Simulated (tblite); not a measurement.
C4H10NSSi (doublet state).
Cartesian coordinates in Å at the GFN2-xTB level; atoms count from 1:
```xyz
17
C4H10NSSi angstrom
C     -1.746    1.673    0.536
Si    -0.725    0.455   -0.507
C     -1.635   -1.217   -0.601
C      0.908    0.231    0.387
C      1.957   -0.477   -0.140
N      3.143   -0.618    0.507
S      1.832   -1.206   -1.682
H     -1.914    1.297    1.541
H     -1.254    2.636    0.622
H     -2.717    1.842    0.084
H     -0.511    1.006   -1.853
H     -1.028   -1.952   -1.120
H     -1.859   -1.608    0.388
H     -2.573   -1.120   -1.139
H      1.057    0.656    1.372
H      3.831   -1.243    0.126
H      3.227   -0.342    1.470
```

Computed geometry: GFN2-xTB, gas phase. This method treats the open shell by occupation alone, without spin polarisation.

Masses are those of the commonest isotopes; rigid-rotor values at the optimised geometry. The values belong to one conformer with, in the numbering `[CH3:1][SiH:2]([CH3:3])[CH:4][C:5]([NH2:6])=[S:7]`, C1–Si2–C4–C5 -173°, Si2–C4–C5–N6 179°, C4–C5–N6–H 172° and 11°.

Q: What are A, B and C (cm⁻¹)?

A: Ia = 175.66, Ib = 482.25, Ic = 588.75 u·Å²; 505379 MHz·u·Å²/I gives 2877, 1048 and 858.4 MHz, that is A = 0.09597, B = 0.03496, C = 0.02863 cm⁻¹.

Q: What kind of rotor is it?

A: An asymmetric top; Ray's κ = -0.812.

Q: What does the inertial defect say?

A: Not planar: Δ = Ic − Ia − Ib = -69.17 u·Å². For a rigid frame Δ = −2 Σ m c², so Σ m c² = 34.58 u·Å² lies off the ab plane: 11.42 from hydrogen and 23.16 from heavier atoms. The atom farthest from that plane is 1.99 Å away.

Q: Give the other two planar moments, Paa and Pbb, and the rms extents of the mass along the axes.

A: Paa = Σ m a² = (Ib + Ic − Ia)/2 = 447.67 and Pbb = Σ m b² = (Ia + Ic − Ib)/2 = 141.08 u·Å². With the mass M = 132.03 u, the rms extents √(P/M) along a, b and c are 1.84, 1.03, 0.51 Å.

Q: List the rotational levels J(Ka,Kc) to J = 2 (MHz).

A: Above 0(0,0):
J = 1: 1(0,1) 1906, 1(1,1) 3735, 1(1,0) 3925
J = 2: 2(0,2) 5705, 2(1,2) 7359, 2(1,1) 7927, 2(2,1) 13415, 2(2,0) 13429
Those of J = 1 are B + C, A + C and A + B.

Q: Estimate the classical rotational partition function at 50 K, 200 K and 500 K.

A: Point group C1, symmetry number σ = 1; q = (√π/σ)·√((kT/h)³/(ABC)), k/h = 20836.6 MHz/K: 37000 at 50 K, 296000 at 200 K, 1170000 at 500 K.

For this open shell read J as N, the rotation without spin; fine and hyperfine splittings come on top. Its GFN2-xTB frequencies are all real (lowest 50 cm⁻¹). Constants of a rigid frame at the computed geometry: no zero-point averaging, no centrifugal distortion.

Wall times with 17 atoms in the input: GFN2-xTB harmonic vibrations run, 0.76 s; GFN2-xTB geometry optimisation, 1.3 s. They ran on one thread of Arm Neoverse V1. This isn't a like-for-like benchmark. The hosts were shared with other jobs.
